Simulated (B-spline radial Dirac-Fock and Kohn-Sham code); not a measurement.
X-ray emission lines of Pa⁵⁺

System: Pa⁵⁺, configuration [Xe] 4f14 5d10 6s2 6p6, inside a Watson sphere of charge -5 and radius 3 Å (a model of the Madelung potential; inside it an electron's potential energy is raised by 24.0 eV).

The run's input, task.json:

```json
{"items": [{
  "Z": 91,
  "q": 5,
  "cfg": [[1, 0, 2], [2, 0, 2], [2, 1, 6], [3, 0, 2], [3, 1, 6], [3, 2, 10], [4, 0, 2], [4, 1, 6], [4, 2, 10], [4, 3, 14], [5, 0, 2], [5, 1, 6], [5, 2, 10], [6, 0, 2], [6, 1, 6]],
  "A": 231,
  "rrms": 5.6995,
  "watson": [-5, 3.0],
  "do": ["binding"]
}]}
```

Run with: `python xray_run.py task.json out`

Level of theory: Dirac-Fock (average of configuration) total-energy differences with a finite nucleus, the Breit interaction including its frequency dependence, and self-energy and vacuum-polarisation corrections; a radial atomic solver. A line energy is the difference of two single-hole energies; the list is a selection of electric-dipole transitions between resolved j subshells. The model has no electron correlation.

```
 line  energy (eV)  wavelength (Å)
 K-P3     112584.8         0.11013
 K-P2     112574.5         0.11014
 K-O3     112395.9         0.11031
 K-O2     112345.5         0.11036
 K-N3     111580.3         0.11112
 K-N2     111363.1         0.11133
 K-M3     108411.3         0.11436
 K-M2     107580.9         0.11525
 K-L3      95862.2         0.12934
 K-L2      92279.7         0.13436
L1-P3      21106.2         0.58743
L1-P2      21095.9         0.58772
```

Values without a named source are computed, but for edge energies of neutral atoms, which are taken from tables.
